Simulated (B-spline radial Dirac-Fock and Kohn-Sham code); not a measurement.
Cross section and asymmetry of the 6p3/2 subshell of Mt⁷⁺

System: the Mt⁷⁺ ion, [Rn] 5f14 6d2 (predicted ground configuration). The computed 6p3/2 threshold is 138.5 eV; without correlation, outer thresholds are uncertain by 1 to 2 eV. With an open shell the threshold is an average over the terms of the final ion.

The run's input, task.json:

```json
{"items": [{
  "Z": 109,
  "q": 7,
  "cfg": [[1, 0, 2], [2, 0, 2], [2, 1, 6], [3, 0, 2], [3, 1, 6], [3, 2, 10], [4, 0, 2], [4, 1, 6], [4, 2, 10], [4, 3, 14], [5, 0, 2], [5, 1, 6], [5, 2, 10], [5, 3, 14], [6, 0, 2], [6, 1, 6], [6, 2, 2]],
  "A": 277,
  "rrms": 6.0196,
  "do": ["binding", "quiet", "photo", "scan"],
  "hv": [26.5, 27.4, 32.6, 54.9, 72.7, 105.0, 158.0, 165.0, 168.0, 240.0, 703.0, 825.0, 3110.0, 3500.0, 4320.0, 4790.0, 5860.0, 7840.0, 23700.0, 38700.0, 51200.0, 57500.0, 102000.0, 132000.0]
}]}
```

Launch: `python xray_run.py task.json out`

Level of theory: Dirac-Hartree-Slater photoionisation with all multipoles and Dirac-Fock thresholds; a radial finite-basis atomic code. Interchannel coupling and autoionising resonances are not included, so magnitudes near threshold are approximate.

Task: How do σ and β run from threshold to 400 eV kinetic energy?

Result: The cross section shows no minimum in this range. It is largest at the lowest energy, 0.311 Mb. β ranges from -0.50 (at 104.7 eV) to 0.37.

```
kinetic energy (eV)  σ (Mb)      β
                1.5   0.311   0.37
                1.9   0.310   0.36
                2.3   0.307   0.35
                2.9   0.305   0.34
                3.7   0.301   0.33
                4.6   0.297   0.31
                5.7   0.292   0.28
                7.2   0.285   0.25
                9.0   0.278   0.22
               11.2   0.269   0.17
               14.0   0.258   0.11
               17.5   0.245   0.04
               21.9   0.231  -0.02
               27.4   0.218  -0.08
               34.2   0.204  -0.16
               42.8   0.187  -0.25
               53.5   0.170  -0.34
               66.9   0.152  -0.41
               83.7   0.135  -0.47
              104.7   0.119  -0.50
              130.9   0.104  -0.50
              163.6  0.0895  -0.46
              204.6  0.0762  -0.38
              255.8  0.0638  -0.27
              319.9  0.0525  -0.13
              400.0  0.0426   0.02
```

Run: 11 s of CPU time on 1 thread of Neoverse-N1 (shared host), peak memory 0.44 GiB.
